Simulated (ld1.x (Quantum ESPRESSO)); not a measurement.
Pseudopotential generation for einsteinium (Es): PAW, PBEsol, scalar-relativistic.

- Element: Es (Z = 99)
- Generator: ld1.x (Quantum ESPRESSO) 7.5
- Type: PAW
- Functional: PBEsol
- Relativity: scalar-relativistic
- Frozen core: [Xe] 4f14 5d10 5f10
- Valence charge: 11
- Reference configuration: 6s2 6p6 6d1 7s1.5 7p0.5
- Partial waves: 6s (bound): rcut 2.35, rcutus 2.60 bohr; 7s (bound): rcut 2.35, rcutus 2.60 bohr; 6p (bound): rcut 2.35, rcutus 3.05 bohr; 7p (bound): rcut 2.35, rcutus 3.05 bohr; 6d (bound): rcut 2.75, rcutus 3.05 bohr; 6d channel at 0.4 Ry: rcut 2.75, rcutus 3.05 bohr
- Local potential: all-electron potential smoothed inside 2.45 bohr (lloc = -1)
- Core correction: a·sin(br)/r model core inside 2.50 bohr
- Augmentation charge: BESSEL, radius 1.65 bohr

All-electron outer shells of the reference configuration (PBEsol, scalar-relativistic, ld1.x):

```
shell  level (eV)  outermost node (bohr)  outermost maximum (bohr)
   5d     -137.75                   0.38                      0.69
   6s      -63.15                   0.67                      1.15
   6p      -28.57                   0.77                      1.41
   5f       -9.91                   0.38                      0.84
   7s       -5.36                   1.51                      3.06
   6d       -2.38                   0.92                      2.15
   7p       -1.47                   1.96                      4.56
```

Is the overlap operator S = 1 + Σ q|β⟩⟨β| positive definite (Bessel basis up to 400 Ry)?

No: its lowest eigenvalue is -0.863, in the p channel, so the generalised eigenproblem breaks down once the basis is large enough.

Its largest configuration-test error is -25 meV (6s2 6p6 6d1 7s1 7p0). Test run stopped at test 5 of 7 (negative rho), 2 before it not solved. Not counted: 6s2 6p6 6d1 7s0 7p0 (solver errors, printed error -787 eV); 6s2 6p6 6d0 7s0 7p0 (solver errors, printed error -574 eV).

The ghost test of this file was not conclusive. Its overlap operator is not positive definite in a basis up to 400 Ry (lowest eigenvalue s -0.02, p -0.86), so the file is unfit for use: the generalised eigenproblem breaks down once the basis is large enough, and its test numbers describe a broken file.

Timing: the run behind this needed 11 s of wall time on one thread (processor not recorded).
